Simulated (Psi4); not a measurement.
phosphorus atom (P), quartet. Base run: CAM-B3LYP/6-311++G** run with Psi4.

Psi4 was given this input:
```
memory 2 GB

molecule {
0 4
P     0.00000000    0.00000000    0.00000000
}

set {
  basis 6-311++g**
  reference uks
}

energy('cam-b3lyp')
print_variables()
```

Variants of this job, named by their change:

```json
[
 {"change": "base", "ΔE vs base (mEh)": "0.000", "basis functions": "30", "orbitals kept": "30", "SCF cycles": "9"},
 {"change": "puream = off", "ΔE vs base (mEh)": "-0.696", "basis functions": "31", "orbitals kept": "31", "SCF cycles": "9"},
 {"change": "s_tolerance = 1e-5 (with s_orthogonalization canonical)", "ΔE vs base (mEh)": "0.000", "basis functions": "30", "orbitals kept": "30", "SCF cycles": "9"},
 {"change": "s_tolerance = 1e-4 (with s_orthogonalization canonical)", "ΔE vs base (mEh)": "0.000", "basis functions": "30", "orbitals kept": "30", "SCF cycles": "9"},
 {"change": "s_tolerance = 1e-2 (with s_orthogonalization canonical)", "ΔE vs base (mEh)": "0.000", "basis functions": "30", "orbitals kept": "30", "SCF cycles": "9"},
 {"change": "s_tolerance = 1e-6 (with s_orthogonalization canonical)", "ΔE vs base (mEh)": "0.000", "basis functions": "30", "orbitals kept": "30", "SCF cycles": "9"},
 {"change": "s_tolerance = 1e-3 (with s_orthogonalization canonical)", "ΔE vs base (mEh)": "0.000", "basis functions": "30", "orbitals kept": "30", "SCF cycles": "9"},
 {"change": "s_orthogonalization = symmetric", "ΔE vs base (mEh)": "0.000", "basis functions": "30", "orbitals kept": "30", "SCF cycles": "9"},
 {"change": "s_orthogonalization = partialcholesky", "ΔE vs base (mEh)": "0.000", "basis functions": "30", "orbitals kept": "30", "SCF cycles": "9"}
]
```

Open shells are given as the SCF converged; they aren't shown to be the lowest states, and a large step between rows can be another state.
